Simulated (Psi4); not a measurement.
AgF, charge -1, doublet, at a GFN2-xTB geometry (such geometries of metal compounds can be far from the true shape) (the multiplicity is a formal guess) (all electrons, no relativity) (a gas-phase anion, which may not be bound at this level).

Input for Psi4:
```
memory 2 GB

molecule {
-1 2
Ag   -0.00000000   -0.00000000   -0.38161718
F     0.00000000    0.00000000    1.99288972
}

set {
  basis 3-21g
  reference uks
  scf_type pk
}

energy('svwn')
print_variables()
```

Problem. What does this run give for the total energy, number of basis functions, nuclear repulsion energy, <S^2>?

Solution. 
```
Quantity                           Value
-------------------------  -------------
total energy               -5271.1316 Eh
number of basis functions             48
nuclear repulsion energy      94.2688 Eh
<S^2>                              0.751
```

A gas-phase anion may not be bound at this level; its values then depend on the basis.

These values belong to the state on which the SCF converged, which isn't shown to be the lowest.
